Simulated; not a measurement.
Reactions of `C=C(C=O)CC`.

Isolated molecules relaxed with PBE0-D4/def2-TZVP; ΔE leaves out vibrations. CCSD(T)/CBS is the MP2 limit (def2-TZVPP, def2-QZVPP) plus CCSD(T) − MP2 in def2-TZVPP, frozen cores. This one scheme is used for every species, atoms too. DFT in def2-TZVPP. Open shells (•) are unrestricted, without spin–orbit coupling. Spin–orbit coupling would lower the free atoms: a little for C, O. For Ge outer-core shells are correlated without core-valence functions, so the limit isn't a true one: a few kJ/mol of doubt a bond, and 10 to 20 or more in all where bonds break to atoms. Scalar relativity is left out up to krypton. One conformer a species, not always the lowest.

| reaction | CCSD(T)/CBS(def2) (kcal/mol) |
| --- | --- |
| `C=C(C=O)CC` + GeH₄ → `C=[C]([GeH3])C=O` + `CC` | -3.9 |
| `C=C(C=O)CC` + `OCS[SiH3]` → `COCS[SiH3]` + `C=C(C)C=O` | 7.8 |
| `C=C(C=O)CC` + H₂ → `C=CCC` + `C=O` | ? |
| `C=C(C=O)CC` + CH₄ → `C=C(C)C=O` + `CC` | 2.0 |
| `C=C(C=O)CC` + HCl → `C=C(Cl)CC` + `C=O` | 15.6 |
| `C=C(C=O)CC` + H₂ → `C=C(C)C=O` + CH₄ | -16.3 |
| `C=C(C=O)CC` → `C=C(C)C=O` + `[CH2]` (triplet) | ? |
| `C=C(C=O)CC` + `OC(F)(F)F` → `O=COC(F)(F)F` + `C=CCC` | 5.3 |
| `C=C(C=O)CC` + `BN[SiH3]` → `BN(C)[SiH3]` + `C=C(C)C=O` | 7.7 |
| `C=C(C=O)CC` → 5 C• + 8 H• + O• | ? |

(1) Fill in the missing values. (Estimate.)

Largest T1 diagnostic: 0.015, for `C=O`.

Results:

(1) The calculation gave: `C=C(C=O)CC` + H₂ → `C=CCC` + `C=O`: 0.0 kcal/mol; `C=C(C=O)CC` → `C=C(C)C=O` + `[CH2]` (triplet): +103.9 kcal/mol; `C=C(C=O)CC` → 5 C• + 8 H• + O•: +1417.8 kcal/mol.

Wall-clock times of runs on species here (2 to 14 atoms): PBE0-D4/def2-TZVPP single point (18 runs), 0.05 to 4.9 s each; PBE0-D4/def2-TZVP relaxation (18 runs), 0.15 to 52 s each; MP2/def2-QZVPP single point (11 runs), 6 to 41 s each; CCSD(T)/def2-TZVPP single point (18 runs), 0.1 s to 15 min each. They ran on 2 to 4 threads of various AMD EPYC, Arm Neoverse and Intel Xeon processors (where recorded). Some hosts were shared, so the times are rough. The program was a development build.
